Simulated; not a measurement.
Consider the substitution at a C–Si bond: `CBC[SiH2]C` + NH₃ → `CBCN` + `C[SiH3]`.

Isolated molecules relaxed with PBE0-D4/def2-TZVP; ΔE leaves out vibrations. CCSD(T)/CBS is the MP2 limit (def2-TZVPP, def2-QZVPP) plus CCSD(T) − MP2 in def2-TZVPP, frozen cores. This one scheme is used for every species. DFT in def2-TZVPP. One conformer a species, not always the lowest.

CCSD(T)/CBS gives +106.1 kJ/mol.

(1) Another level gave +84.7 kJ/mol. Which?
A. SCS-MP2/def2-TZVPP
B. MP2/def2-TZVPP
C. PBE0/def2-TZVPP
D. HF/def2-TZVPP

Largest T1 diagnostic among the species: 0.010.

Answers

(1) D. HF/def2-TZVPP 84.7, PBE0 97.7, SCS-MP2/def2-TZVPP 102.6, MP2/def2-TZVPP 110.8 kJ/mol.

In def2-TZVPP, CCSD(T) changes the Hartree–Fock value by +19.0 kJ/mol (the triples alone add +2.9 kJ/mol) and MP2 changes it by +26.1 kJ/mol. The D4 term adds +7.8 kJ/mol with B3LYP and +4.6 kJ/mol with PBE0; it sums over pairs of atoms, weighted by their polarisabilities, and B3LYP, whose exchange is more repulsive, gets the larger term.

B3LYP here is the variant with VWN-RPA as its local correlation; programs differ in this.

CCSD(T)/CBS has its own doubt, a few kJ/mol and more with outer-core shells, so smaller differences from it don't rank the levels.

Wall-clock times of runs on species here (4 to 16 atoms): PBE0-D4/def2-TZVPP single point (4 runs), 0.46 to 3.5 s each; CCSD(T)/def2-TZVPP single point (4 runs), 1.6 s to 11 min each. They ran on 2 to 4 threads of various AMD EPYC and Arm Neoverse processors. The hosts were shared, and the program was a development build.
